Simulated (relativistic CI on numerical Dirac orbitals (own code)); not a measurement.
Radial parameters of Am LXXXIV

Method of calculation: Dirac-Coulomb-Breit CI, KLI orbitals optimised for each configuration, QED by a radiative potential, unscaled Slater integrals (own radial code, finite nucleus).

Slater integrals F^k, G^k are unscaled and averaged over j, outside the closed core [Ne]; ζ comes from projecting the Hamiltonian with its Breit term on Σ l·s of the shell.

- 3s3p: G^1(3s,3p) = 942870, ζ(3p) = 6.761e+06 cm⁻¹; <r>(3s) = 0.1302, <r^2>(3s) = 0.01952, <r>(3p) = 0.131, <r^2>(3p) = 0.02004 (bohr units).
- 3p²: F^2(3p,3p) = 729110, ζ(3p) = 6.7619e+06 cm⁻¹; <r>(3p) = 0.1311, <r^2>(3p) = 0.02006 (bohr units).
- 3s3d: G^2(3s,3d) = 620450, ζ(3d) = 846360 cm⁻¹; <r>(3s) = 0.1303, <r^2>(3s) = 0.01953, <r>(3d) = 0.1179, <r^2>(3d) = 0.01602 (bohr units).

Averages of the first 10 configurations, taken without configuration mixing, which lowers the lowest level and can move excited configurations by several eV; other configurations of the list can lie among them:

```json
{"Configuration": "3s²", "Parity": "even", "States": "1", "Average energy above the lowest level (eV)": "4.5"}
{"Configuration": "3s3p", "Parity": "odd", "States": "12", "Average energy above the lowest level (eV)": "1071.4"}
{"Configuration": "3p²", "Parity": "even", "States": "15", "Average energy above the lowest level (eV)": "2171.3"}
{"Configuration": "3s3d", "Parity": "even", "States": "20", "Average energy above the lowest level (eV)": "1928.0"}
{"Configuration": "3d²", "Parity": "even", "States": "45", "Average energy above the lowest level (eV)": "3868.3"}
{"Configuration": "3p3d", "Parity": "odd", "States": "60", "Average energy above the lowest level (eV)": "3013.5"}
{"Configuration": "3p4s", "Parity": "odd", "States": "12", "Average energy above the lowest level (eV)": "7101.6"}
{"Configuration": "3d4s", "Parity": "even", "States": "20", "Average energy above the lowest level (eV)": "7941.6"}
{"Configuration": "3s4s", "Parity": "even", "States": "4", "Average energy above the lowest level (eV)": "6010.9"}
{"Configuration": "3s4p", "Parity": "odd", "States": "12", "Average energy above the lowest level (eV)": "6457.7"}
```

Run time: the calculation behind this took 1.1 s of wall time on one thread (processor not recorded).
